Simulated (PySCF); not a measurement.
Ligand exchange on a metal centre used in film growth or etching (Zn N(CH3)2-Br). Gas-phase values, no solvent. One relaxed conformer stands for each flexible species; it need not be the lowest.

The numbers are results of PySCF with B3LYP-D3(BJ)/def2-TZVP // TPSS-D3(BJ)/def2-SVP, not measurements. All candidates: neutral, multiplicity 1. B3LYP has the VWN-RPA correlation part, as in Gaussian. 

```yaml
LUMO: -0.53 eV
HOMO–LUMO gap: 5.00 eV
HOMO: -5.53 eV
```

Problem. Name which member has these values.
(A) [Zn(Br)2]
(B) [Zn(N(CH3)2)2]
(C) [Zn(N(CH3)2)(Br)]

Solution. B, [Zn(N(CH3)2)2]. The others give [Zn(Br)2]: -2.17 eV, 6.13 eV, -8.30 eV; [Zn(N(CH3)2)(Br)]: -1.31 eV, 4.63 eV, -5.94 eV
